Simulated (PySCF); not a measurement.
**From a computed spectrum to the compound**

A species of 5 atoms with charge 0 has these harmonic modes (PBE, small Gaussian bases with core potentials, PySCF 2.14.0):

| cm⁻¹ | km/mol | symmetry |
| --- | --- | --- |
| 54 | 10.0 | a |
| 124 | 0.1 | a |
| 155 | 30.0 | b |
| 238 | 19.5 | b |
| 244 | 22.8 | a |
| 270 | 39.6 | b |
| 321 | 21.7 | a |
| 2608 | 3.4 | b |
| 2609 | 7.3 | a |

Task: Which species is it, and in which structure?

Result: Ra(SH)2 (singlet):
```xyz
5

Ra   -0.3843    0.0000    0.0000
S     1.2795    0.3722    2.3975
H     2.5034    0.1985    1.8212
S     1.2795   -0.3722   -2.3975
H     2.5034   -0.1985   -1.8212
```
Ideal gas at 298.15 K and 1 bar: S = 364.5 J/(mol K), Cp = 86.5 J/(mol K), H − H(0 K) = 20.4 kJ/mol (rigid rotor, harmonic modes, spin degeneracy alone; the modes under 60 cm⁻¹ make these uncertain). 
 The answer isn't unique; the calculation gave this one.

Cost: the PySCF run behind this (5 atoms in its input) needed 28 s (wall time) on 2 threads of Intel Xeon 6975P-C (Granite Rapids). The host was shared with other jobs, which can slow a run.
